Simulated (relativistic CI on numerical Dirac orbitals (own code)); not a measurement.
## Sensitivity of the levels of Bh⁹¹⁺ to α and to the nuclear radius

Computed by Dirac-Coulomb-Breit CI, KLI orbitals optimised for each configuration, derivatives by finite differences, unscaled Slater integrals, QED left out (own radial code, finite nucleus).

Configuration list (outside the closed core [Ne]): 3s2 3p4, 3s2 3p3 3d, 3s 3p5, 3s2 3p2 3d2, 3p6, 3s 3p4 3d, 3p4 3d2, 3s 3p3 3d2. Levels of other configurations are missing.

With x = (α/α₀)² − 1 an excitation energy changes as ω = ω₀ + qx; K = 2q/ω₀ is the relative enhancement. Terms are leading LS components, so labels can repeat. The field-shift factor is F = δν/δ⟨r²⟩ for the transition from the lowest level.

Lowest level 3s2 3p4 3P_2.

```csv
Level,ω₀ (cm⁻¹),q (cm⁻¹),K,F (GHz/fm²)
3s2 3p4 1S_0,262966,30620,0.233,39.8
3s2 3p3 3d 3D°_2,3116972,366100,0.235,523
3s2 3p3 3d 3F°_3,3231716,356800,0.221,541
3s2 3p3 3d 3D°_1,3240294,381600,0.236,488
3s2 3p3 3d 3P°_0,3243544,400000,0.247,516
3s2 3p2 3d2 3F_2,6354730,761600,0.24,1000
3s2 3p3 3d 3F°_4,6675859,4.052e+06,1.21,1240
3s2 3p2 3d2 3P_0,6707246,815900,0.243,1020
3s2 3p3 3d 3D°_2,6804733,4.095e+06,1.2,1120
3s2 3p3 3d 3D°_3,7026665,4.097e+06,1.17,1190
3s2 3p3 3d 3D°_1,7186252,4.124e+06,1.15,1210
3s2 3p2 3d2 3F_3,9997556,4.475e+06,0.895,1660
3s2 3p2 3d2 3P_2,10140509,4.479e+06,0.883,1660
3s2 3p2 3d2 1G_4,10182440,4.445e+06,0.873,1680
3s2 3p2 3d2 3P_1,10225944,4.514e+06,0.883,1670
3s2 3p2 3d2 3F_4,13747423,8.185e+06,1.19,2320
3s2 3p2 3d2 3P_2,13885427,8.213e+06,1.18,2320
3s2 3p2 3d2 3P_0,14223893,8.239e+06,1.16,2330
3s2 3p4 3P_1,18412449,3.058e+07,3.32,-40500
3s2 3p4 1D_2,18516132,3.054e+07,3.3,-40500
3s 3p5 3P°_2,21232629,3.127e+07,2.95,-165000
3s2 3p3 3d 5D°_1,21303475,3.097e+07,2.91,-66400
3s2 3p3 3d 3F°_2,21385698,3.093e+07,2.89,-55300
```

At this charge energies of transitions that change n are usually good to better than 1 %, and those within a shell (Δn = 0) to a few per cent.
